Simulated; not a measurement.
Two structures of C2H7AlBrF, closed shell, reached by relaxing down either side of one saddle point (PBE0-D4/def2-TZVP). Energies are electronic, without zero-point energy. Basis: def2-TZVPP and def2-QZVPP; cores frozen in the correlated methods. Filled d shells of the heavier atoms are correlated. The def2 sets are not built for correlating such inner shells, so the correlated values are less sure here. Extrapolation: Hartree–Fock as exp(−7.88 √X), correlation as X^−2.97. First:

```xyz
12
angstrom
Al -0.1015 0.3847 0.1755
C 1.8147 0.1363 0.4066
C -1.0587 0.2530 -1.5137
F -0.9106 1.1508 1.4327
H -1.5607 -0.9131 2.2778
Br -1.0696 -1.9910 1.4792
H 2.1793 -0.7354 -0.1450
H 2.0892 0.0103 1.4569
H 2.3667 1.0040 0.0289
H -2.1392 0.1748 -1.3694
H -0.8774 1.1386 -2.1325
H -0.7321 -0.6131 -2.0971
```

Second:

```tsv
atom	x (Å)	y (Å)	z (Å)
Al1	-1.1530	0.3940	0.4231
C2	1.6345	-0.2704	0.7414
C3	-1.0367	0.0983	-1.4796
F4	-0.8913	1.8873	1.0753
H5	0.8629	-1.0339	0.8875
Br6	-2.0570	-1.1272	1.8255
H7	1.9989	-0.3096	-0.2833
H8	2.4406	-0.4969	1.4387
H9	1.2783	0.7384	0.9707
H10	-2.0088	0.2809	-1.9477
H11	-0.3130	0.7713	-1.9452
H12	-0.7553	-0.9324	-1.7064
```

Which bonds change from the first to the second?

C₂H₆AlF ([CH3][Al]([CH3])[F]) + HBr → CH₃AlBrF ([CH3][Al]([F])[Br]) + CH₄; bonds formed: C2–H5; dative contacts that become bonds: Al1–Br6; bonds broken: Al1–C2, H5–Br6.

Give the saddle point's structure and its height above each. (An estimate is asked for; the value comes from the calculation.)

Computed: 40.0 kJ/mol above the first and 194.4 kJ/mol above the second (CCSD(T) at an estimated basis limit (MP2 extrapolated from triple and quadruple zeta, plus CCSD(T) − MP2 in triple zeta)).
```
12
angstrom
Al -0.3969 0.5046 0.2212
C 1.4577 -0.1036 0.7125
C -1.0622 0.2094 -1.5735
F -0.8835 1.8146 1.1102
H 0.1402 -1.0058 1.4224
Br -1.2740 -1.5462 1.7029
H 1.8537 -0.8716 0.0446
H 1.8044 -0.3097 1.7300
H 1.9574 0.8435 0.4536
H -2.1439 0.3618 -1.6201
H -0.6039 0.9069 -2.2815
H -0.8490 -0.8040 -1.9224
```

No T1 diagnostic of these runs exceeds 0.010.

Labels in which every atom is bracketed show which atoms are joined, not bond orders.

For scale, one of the runs: CCSD(T)/def2-TZVPP, 281 basis functions, launched by `dft run in.yaml --threads 8 --pin off --events-out ev --progress --plain --max-ram 19148MiB`. Time: 4.2 min of wall clock on 8 CPU threads of an Arm Neoverse V1; the host was shared. Peak host memory: 8.3 GiB.
